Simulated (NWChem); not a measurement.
AlAsH₅F; SMILES of its parts [AsH3].[F][AlH2]

```xyz
8

Al    -0.6679     1.5090    -0.0308
H     -1.3867     1.8072     1.3694
H     -1.4518     1.3420    -1.4178
F      0.9695     1.9529    -0.1431
As    -0.0717    -1.0659     0.3860
H      0.8122    -1.4182     1.5767
H      0.7531    -1.7965    -0.6672
H     -1.1084    -2.1646     0.5983
```
Atoms are numbered in this order, from 1.

Level: PBE-D3(BJ)/def2-SVP (NWChem), optimised geometry, unscaled harmonic frequencies. 

Task: List the harmonic frequencies with IR intensities, and the thermochemistry.

Result: 
```
frequency (cm⁻¹)  IR intensity (km/mol)
----------------  ---------------------
50                                  3.5
80                                  0.0
179                                 0.1
183                                 9.6
288                                11.2
437                                 2.2
548                                81.2
649                               551.7
732                                60.6
803                               155.7
885                                23.2
974                                 7.8
977                                 9.8
1867                               79.0
1870                              245.9
2195                               63.9
2221                               39.2
2224                               40.4
```

```json
{
  "zero_point_energy": "24.5 kcal/mol",
  "thermal correction to the enthalpy at 298.15 K (with zero-point energy)": "29.5 kcal/mol",
  "heat capacity Cv": "21.6 cal/(mol K)",
  "entropy at 298.15 K and 1 atm (symmetry number 1)": "84.2 cal/(mol K)",
  "dipole_moment": "4.12 D"
}
```

Rigid rotor and harmonic oscillator; modes under 100 cm⁻¹ make the entropy uncertain.
